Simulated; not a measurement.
Species: Bk62+. Configuration: [Ar] 3d10 4s2 4p5. All-electron calculation, scalar-relativistic Kohn-Sham, SCAN, spin-polarised, spherical densities, finite nucleus; open shells are filled with parallel spins first (spin-orbit coupling, left out, can overturn this in heavy ions); meta-GGA in the generalised Kohn-Sham scheme; Fermi nuclear charge, rms radius 5.82 fm (estimated from 0.836 A^(1/3) + 0.57 fm). Program: a radial shooting solver on a logarithmic mesh with Libxc functionals.

Radial electron density D(r) = 4 pi r^2 rho(r):

| r (bohr) | D(r) (e/bohr) | spin D(r) |
|---|---|---|
| 0.0005172 | 12.54 | 0.0000864 |
| 0.0006575 | 17.22 | 0.000142 |
| 0.0008291 | 23.20 | 0.000240 |
| 0.001054 | 31.25 | 0.000433 |
| 0.001329 | 41.15 | 0.000795 |
| 0.00169 | 53.85 | 0.00154 |
| 0.002131 | 68.52 | 0.00300 |
| 0.002709 | 85.79 | 0.00606 |
| 0.003417 | 103.5 | 0.0120 |
| 0.004343 | 121.0 | 0.0243 |
| 0.005521 | 134.9 | 0.0484 |
| 0.006963 | 142.1 | 0.0921 |
| 0.008852 | 141.4 | 0.173 |
| 0.01116 | 134.0 | 0.303 |
| 0.01419 | 125.7 | 0.505 |
| 0.0179 | 126.3 | 0.753 |
| 0.02275 | 143.2 | 0.988 |
| 0.02869 | 170.5 | 1.04 |
| 0.03648 | 190.1 | 0.764 |
| 0.04637 | 180.5 | 0.227 |
| 0.05848 | 151.8 | 0.0143 |
| 0.07434 | 140.3 | 0.750 |
| 0.09375 | 161.2 | 1.88 |
| 0.1192 | 168.5 | 1.63 |
| 0.1503 | 123.2 | 0.151 |
| 0.1911 | 66.75 | 0.924 |
| 0.241 | 47.46 | 4.15 |
| 0.3063 | 35.15 | 4.77 |
| 0.3894 | 13.68 | 2.08 |
| 0.4911 | 2.287 | 0.367 |
| 0.6243 | 0.1208 | 0.0202 |
| 0.7873 | 0.001959 | 0.000337 |

D(r) has 3 maxima, at r = 0.00766, 0.0383, 0.110 bohr, and minima at 0.0159, 0.0709 bohr, inside which lie 1.83, 10.73 electrons.

The calculation behind this took 0.18 s of wall time on one thread (processor not recorded).
